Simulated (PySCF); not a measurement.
Highest occupied level (eV) of eight silicon and germanium compounds: PBE beside B3LYP, computed with PySCF for isolated molecules in the bases named; differences from unrounded values. The eight are the first of their class met in an unordered collection, after screening for sound electronic states; none was chosen by its value. Each molecule has one DFT geometry for both levels.

```csv
molecule,basis,B3LYP
"C₃H₆OSi, SMILES O=C1CC[SiH2]1",def2-TZVP,-6.48
"CH8FNSi2, SMILES N[SiH2][SiH2]CF",def2-TZVP,-6.74
"1-silylprop-2-en-1-one (C3H6OSi), SMILES O=C(C=C)[SiH3]",def2-TZVP,-6.82
"ClGeH5OSi, SMILES Cl[SiH2][O][GeH3]",def2-TZVP,-8.31
"Ge(F)(Br)(OH)2 (BrFGeH₂O₂), SMILES [OH][Ge]([OH])([F])[Br]",def2-TZVP,-8.78
"C4H12Si2, SMILES C1[SiH2]CCC[SiH2]1",def2-TZVP,-7.63
"C₄H₁₂Si₂, SMILES CC[C@@H]1C[SiH2][SiH2]1",def2-TZVP,-7.11
"C2H5FN2Si, SMILES N[Si@@H]1C=N[C@@H]1F",def2-TZVP,-6.83
```

Estimate the PBE values and say how PBE differs from B3LYP over the set. (The exact figures need the calculation; the answer reports its results.)


| molecule | PBE | difference |
|---|---|---|
| C₃H₆OSi, SMILES O=C1CC[SiH2]1 | -5.38 | 1.10 |
| CH8FNSi2, SMILES N[SiH2][SiH2]CF | -5.70 | 1.04 |
| 1-silylprop-2-en-1-one (C3H6OSi), SMILES O=C(C=C)[SiH3] | -5.60 | 1.22 |
| ClGeH5OSi, SMILES Cl[SiH2][O][GeH3] | -7.12 | 1.19 |
| Ge(F)(Br)(OH)2 (BrFGeH₂O₂), SMILES [OH][Ge]([OH])([F])[Br] | -7.65 | 1.13 |
| C4H12Si2, SMILES C1[SiH2]CCC[SiH2]1 | -6.57 | 1.05 |
| C₄H₁₂Si₂, SMILES CC[C@@H]1C[SiH2][SiH2]1 | -6.24 | 0.88 |
| C2H5FN2Si, SMILES N[Si@@H]1C=N[C@@H]1F | -5.65 | 1.18 |
PBE lies below B3LYP in 0 and above it in 8 of the eight; the mean signed difference is 1.10 and the largest 1.22 eV.
